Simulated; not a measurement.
Reactions of `[OH][SnH]([Cl])[Br]`.

Computed with an electronic-structure code on PBE0-D4/def2-TZVP structures; ΔE is electronic, products minus reactants. CCSD(T)/CBS adds triple-zeta CCSD(T) − MP2 to the extrapolated MP2 energy (def2 sets, frozen cores). def2 core potentials past Kr. For Br, Sn, Ti outer-core shells are correlated without core-valence functions, which leaves a few kJ/mol of doubt a bond. Scalar relativity is left out up to krypton. Each species was taken in one conformer, which may not be the lowest.

**Question.** Order these by ΔE at CCSD(T)/CBS, lowest first. (An estimate is asked.)
A. `[OH][SnH]([Cl])[Br]` + `C=C(F)[SiH2]O` → `[Cl][SnH2][Br]` + `C=C(F)[SiH](O)O`
B. `[OH][SnH]([Cl])[Br]` + `O=C[SiH2][SiH2]F` → `[OH][SnH]([Cl])[SiH2]F` + `O=C[SiH2]Br`
C. `[OH][SnH]([Cl])[Br]` + `[OH][Ti]([F])([F])[Br]` → `[OH][SnH]([OH])[Cl]` + `[F][Ti]([F])([Br])[Br]`
D. `[OH][SnH]([Cl])[Br]` + `C[O][SnH]([OH])[Cl]` → `[Cl][SnH]([Cl])[Br]` + `C[O][SnH]([OH])[OH]`
E. `[OH][SnH]([Cl])[Br]` + `C[SiH](Br)Br` → `[OH][SnH]([Br])[Br]` + `C[SiH](Cl)Br`
F. `[OH][SnH]([Cl])[Br]` + `CC(C)=N[SiH3]` → `[CH3][SnH]([OH])[Br]` + `C/C(Cl)=N\[SiH3]`
G. `[OH][SnH]([Cl])[Br]` + `C[S][SnH2][Cl]` → `[OH][Sn]([Cl])([Cl])[Br]` + `C[S][SnH3]`

**Answer.** A (-20.3 kcal/mol), E (-4.1 kcal/mol), B (-2.1 kcal/mol), D (+1.7 kcal/mol), G (+5.5 kcal/mol), C (+13.5 kcal/mol), F (+22.6 kcal/mol).

Largest T1 diagnostic: 0.022, for `[OH][Ti]([F])([F])[Br]`.

Wall times of runs on species here: PBE0-D4/def2-TZVP vibrational analysis (17 runs), 36 s to 5.9 min each. They ran on 2 to 8 threads of various AMD EPYC, Arm Neoverse and Intel Xeon processors (where recorded), plus one NVIDIA H100 GPU for one of the runs. Some shared hosts and GPUs; development build.
